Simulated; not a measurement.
The numbers below are computed, except where a source is named.
Kinetic energies: the exact non-interacting value of the Kohn-Sham orbitals and orbital-free approximations, as 100 (|E| - |E exact|)/|E exact|, negative where the magnitude is too small. Species: Am [Rn] 5f7 7s2; C3+ [He] 2s1. Level of theory: non-relativistic Kohn-Sham, LDA (Slater exchange, Perdew-Wang correlation), spin-polarised, spherical densities, point nucleus (a radial shooting solver on a logarithmic mesh with Libxc functionals). Every spin shell is full or empty, so the densities are truly spherical. Functionals are evaluated on that one density, not self-consistently.

\begin{tabular}{lrr}
functional & Am & C3+ \\ \hline
exact (hartree) & 27682.5 & 34.2659 \\
Thomas-Fermi & -4.35 & -9.96 \\
von Weizsacker & -66.61 & -5.56 \\
TF + vW & +29.04 & +84.48 \\
TF + vW/9 & -0.64 & +0.53 \\
TF + vW/5 & +2.32 & +8.93 \\
LC94 & +0.04 & +0.34 \\
APBEK & +0.06 & +0.29 \\
revAPBEK & +0.18 & +1.12 \\
Perdew 92 & -0.64 & +0.55 \\
Thakkar & -0.82 & +0.55 \\
Pearson & -0.78 & -3.96 \\
LKT & +14.92 & +55.79 \\
PG1 & +11.61 & +48.47 \\
DePristo-Kress & -0.19 & -0.12 \\
Ernzerhof & -0.45 & +3.32 \\
\end{tabular}

Of two timed runs behind this, the shorter took 0.12 s of wall time and the longer 0.49 s, on one thread (processor not recorded).
